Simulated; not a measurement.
Species: Rf+. Configuration: [Rn] 5f14 7s2 7f1 (not the ground configuration). Calculated with a radial shooting solver on a logarithmic mesh with Libxc functionals: Dirac Kohn-Sham, LDA (Slater exchange, Perdew-Wang correlation), spin-unpolarised, spherical densities, finite nucleus; open shells fill j = l - 1/2 first; Fermi nuclear charge, rms radius 5.95 fm (estimated from 0.836 A^(1/3) + 0.57 fm).

Unscreened Slater integrals over Kohn-Sham orbitals (cm^-1). Large and small components are both included. Empty in this configuration: 7f7/2.

\begin{tabular}{lr}
integral & value \\ \hline
F0(7f5/2,7f5/2) & 14565 \\
F2(7f5/2,7f5/2) & 7360.3 \\
F4(7f5/2,7f5/2) & 5108.3 \\
F0(7f5/2,7s1/2) & 21126 \\
G3(7f5/2,7s1/2) & 2523.7 \\
F0(7f5/2,5f7/2) & 21740 \\
F2(7f5/2,5f7/2) & 1020.9 \\
F4(7f5/2,5f7/2) & 294.17 \\
G2(7f5/2,5f7/2) & 199.06 \\
G4(7f5/2,5f7/2) & 152.58 \\
G6(7f5/2,5f7/2) & 118.57 \\
F0(7f5/2,5f5/2) & 21748 \\
F2(7f5/2,5f5/2) & 976.45 \\
F4(7f5/2,5f5/2) & 278.93 \\
G0(7f5/2,5f5/2) & 185.59 \\
G2(7f5/2,5f5/2) & 195.18 \\
G4(7f5/2,5f5/2) & 148.83 \\
F0(7f5/2,7f7/2) & 14560 \\
F2(7f5/2,7f7/2) & 7341.9 \\
F4(7f5/2,7f7/2) & 5092.5 \\
G2(7f5/2,7f7/2) & 7340.5 \\
G4(7f5/2,7f7/2) & 5092.0 \\
G6(7f5/2,7f7/2) & 3907.0 \\
F0(7s1/2,7s1/2) & 69684 \\
F0(7s1/2,5f7/2) & 88041 \\
G3(7s1/2,5f7/2) & 4776.4 \\
F0(7s1/2,5f5/2) & 88269 \\
G3(7s1/2,5f5/2) & 4528.4 \\
F0(7s1/2,7f7/2) & 21150 \\
G3(7s1/2,7f7/2) & 2494.2 \\
F0(5f7/2,5f7/2) & 209310 \\
F2(5f7/2,5f7/2) & 104090 \\
F4(5f7/2,5f7/2) & 68213 \\
F6(5f7/2,5f7/2) & 50207 \\
F0(5f7/2,5f5/2) & 212400 \\
F2(5f7/2,5f5/2) & 105680 \\
F4(5f7/2,5f5/2) & 69299 \\
G2(5f7/2,5f5/2) & 105450 \\
G4(5f7/2,5f5/2) & 69179 \\
G6(5f7/2,5f5/2) & 50943 \\
F0(5f7/2,7f7/2) & 21773 \\
F2(5f7/2,7f7/2) & 1030.5 \\
F4(5f7/2,7f7/2) & 303.50 \\
F6(5f7/2,7f7/2) & 171.56 \\
G0(5f7/2,7f7/2) & 209.05 \\
G2(5f7/2,7f7/2) & 218.77 \\
G4(5f7/2,7f7/2) & 166.23 \\
G6(5f7/2,7f7/2) & 128.85 \\
F0(5f5/2,5f5/2) & 215620 \\
F2(5f5/2,5f5/2) & 107440 \\
F4(5f5/2,5f5/2) & 70531 \\
F0(5f5/2,7f7/2) & 21781 \\
F2(5f5/2,7f7/2) & 987.30 \\
F4(5f5/2,7f7/2) & 289.30 \\
G2(5f5/2,7f7/2) & 216.02 \\
G4(5f5/2,7f7/2) & 163.11 \\
G6(5f5/2,7f7/2) & 126.29 \\
F0(7f7/2,7f7/2) & 14556 \\
F2(7f7/2,7f7/2) & 7324.7 \\
F4(7f7/2,7f7/2) & 5078.0 \\
F6(7f7/2,7f7/2) & 3895.7 \\
\end{tabular}

The run behind this took 0.22 s of wall time on one thread of Arm Neoverse V2. The host was shared, so the time is rough.
